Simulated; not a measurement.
Computed with an electronic-structure code on PBE0-D4/def2-TZVP structures; ΔE is electronic, products minus reactants. CCSD(T)/CBS is the MP2 limit (def2-TZVPP, def2-QZVPP) plus CCSD(T) − MP2 in def2-TZVPP, frozen cores. This one scheme is used for every species. Functionals use def2-TZVPP. One conformer a species, not always the lowest.

Consider the substitution at a C–S bond: `CBSCN` + `O[SiH](O)F` → `NCO[SiH](O)F` + `CBS`.

Is it downhill or uphill in electronic energy at CCSD(T)/CBS, and by how much? (An estimate is asked.)

The program gave: Uphill: ΔE = +29.2 kJ/mol.

What do these levels give: PBE-D4, PBE0-D4, SCS-MP2/def2-TZVPP, CCSD(T)/def2-TZVPP, MP2/CBS(def2), CCSD/CBS(def2)? (An estimate is asked.)

Computed: PBE-D4 31.1, PBE0-D4 28.2, SCS-MP2/def2-TZVPP 25.4, CCSD(T)/def2-TZVPP 24.2, MP2/CBS(def2) 36.6, CCSD/CBS(def2) 25.9 kJ/mol.

Largest T1 diagnostic among the species: 0.013.

In def2-TZVPP, CCSD(T) changes the Hartree–Fock value by +16.7 kJ/mol (the triples alone add +3.3 kJ/mol) and MP2 changes it by +24.0 kJ/mol.

Wall-clock times of runs on species here: CCSD(T)/def2-TZVPP single point (4 runs), 2.9 s to 7.4 min each. They ran on 2 to 4 threads of Arm Neoverse V1 or Arm Neoverse V2 (where recorded), plus one NVIDIA H100 GPU for one of the runs. Some shared hosts and GPUs; development build.
